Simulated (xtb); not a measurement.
xtb input (GFN1-xTB):

```bash
xtb mol.xyz --gfn 1 --sp --chrg 0 --uhf 1
```
mol.xyz:
```
13

C     -1.52999959     0.22163248     0.02102270
C     -0.67327963    -0.97806655     0.27994281
C      0.54688804    -0.01274770     0.36309401
C     -0.36909082     1.15819031    -0.10322201
N      1.63428166    -0.33107081    -0.54838567
H     -2.59357930     0.34687099    -0.12509569
H     -0.58865251    -1.66898868    -0.56864647
H     -0.88918391    -1.56953415     1.17578593
H      0.86478547     0.12858318     1.40342940
H     -0.37314859     2.05447819     0.52577327
H     -0.14195043     1.46811021    -1.13132502
H      2.10412626    -1.18300848    -0.26053526
H      2.33052341     0.40693318    -0.54571149
```

End of the output:

```
[...]
         ::                     SUMMARY                     ::
         :::::::::::::::::::::::::::::::::::::::::::::::::::::
         :: total energy             -15.877504716010 Eh    ::
         :: gradient norm              0.015402948281 Eh/a0 ::
         :: HOMO-LUMO gap              5.785238337801 eV    ::
         ::.................................................::
         :: SCC energy               -16.067814698424 Eh    ::
         :: -> electrostatic           0.019121179829 Eh    ::
         :: repulsion energy           0.194424009346 Eh    ::
         :: dispersion energy         -0.004114026931 Eh    ::
         :: halogen bond corr.         0.000000000000 Eh    ::
         :: add. restraining           0.000000000000 Eh    ::
         :: total charge              -0.000000000000 e     ::
         :::::::::::::::::::::::::::::::::::::::::::::::::::::

           -------------------------------------------------
          |                Property Printout                |
           -------------------------------------------------

    * Orbital Energies and Occupations

         #    Occupation            Energy/Eh            Energy/eV
      -------------------------------------------------------------
         1        2.0000           -0.7475524             -20.3419
       ...           ...                  ...                  ...
         3        2.0000           -0.6227099             -16.9448
         4        2.0000           -0.6035401             -16.4232
         5        2.0000           -0.5735711             -15.6077
         6        2.0000           -0.5639529             -15.3459
         7        2.0000           -0.5493730             -14.9492
         8        2.0000           -0.5461825             -14.8624
         9        2.0000           -0.5064056             -13.7800
        10        2.0000           -0.4988526             -13.5745
        11        2.0000           -0.4885075             -13.2930
        12        2.0000           -0.4599938             -12.5171
        13        2.0000           -0.4524288             -12.3112
        14        2.0000           -0.4010823             -10.9140
        15        1.0000           -0.3286909              -8.9441 (HOMO)
        16                         -0.1160873              -3.1589 (LUMO)
        17                         -0.1074546              -2.9240
        18                         -0.0960971              -2.6149
Note: The following floating-point exceptions are signalling: IEEE_DENORMAL
normal termination of xtb
        19                         -0.0916938              -2.4951
        20                         -0.0782257              -2.1286
        21                         -0.0580520              -1.5797
        22                         -0.0470362              -1.2799
        23                         -0.0388909              -1.0583
        24                          0.0190633               0.5187
        25                          0.0279593               0.7608
        26                          0.0867145               2.3596
       ...                                ...                  ...
        36                          0.5460657              14.8592
      -------------------------------------------------------------
                  HL-Gap            0.2126036 Eh            5.7852 eV
             Fermi-level           -0.2936378 Eh           -7.9903 eV

  Mulliken/CM5 charges         n(s)   n(p)   n(d)
     1C    -0.08873 -0.14981   1.083  3.006  0.000
     2C    -0.05085 -0.14785   1.031  3.020  0.000
     3C     0.12451  0.11361   1.032  2.843  0.000
     4C    -0.05085 -0.14785   1.031  3.020  0.000
     5N    -0.49575 -0.94316   1.456  4.040  0.000
     6H     0.03049  0.08372   0.970  0.000  0.000
     7H     0.04189  0.09908   0.958  0.000  0.000
     8H     0.02697  0.08063   0.973  0.000  0.000
     9H     0.00711  0.07192   0.993  0.000  0.000
    10H     0.02697  0.08063   0.973  0.000  0.000
    11H     0.04189  0.09908   0.958  0.000  0.000
    12H     0.19318  0.37999   0.807  0.000  0.000
    13H     0.19318  0.37999   0.807  0.000  0.000

Wiberg/Mayer (AO) data.
largest (>0.10) Wiberg bond orders for each atom

 ---------------------------------------------------------------------------
     #   Z sym  total        # sym  WBO       # sym  WBO       # sym  WBO
 ---------------------------------------------------------------------------
     1   6 C    3.261 --     2 C    1.066     4 C    1.066     6 H    0.978
     2   6 C    3.996 --     1 C    1.066     3 C    0.987     8 H    0.961
                             7 H    0.950
     3   6 C    3.971 --     5 N    0.994     4 C    0.987     2 C    0.987
                             9 H    0.974
     4   6 C    3.996 --     1 C    1.066     3 C    0.987    10 H    0.961
                            11 H    0.950
     5   7 N    2.953 --     3 C    0.994    13 H    0.953    12 H    0.953
     6   1 H    1.001 --     1 C    0.978
     7   1 H    1.010 --     2 C    0.950
     8   1 H    1.010 --     2 C    0.961
     9   1 H    1.005 --     3 C    0.974
    10   1 H    1.010 --     4 C    0.961
    11   1 H    1.010 --     4 C    0.950
    12   1 H    0.973 --     5 N    0.953
    13   1 H    0.973 --     5 N    0.953
 ---------------------------------------------------------------------------

Topologies differ in total number of bonds
Writing topology from bond orders to xtbtopo.mol

 dipole moment from electron density (au)
     X       Y       Z
   0.5912   0.0137   0.5456  total (Debye):    2.045

           -------------------------------------------------
          | TOTAL ENERGY              -15.877504716010 Eh   |
          | GRADIENT NORM               0.015402948281 Eh/α |
          | HOMO-LUMO GAP               5.785238337801 eV   |
           -------------------------------------------------

------------------------------------------------------------------------
------------------------------------------------------------------------
 total:
 SCF:
```
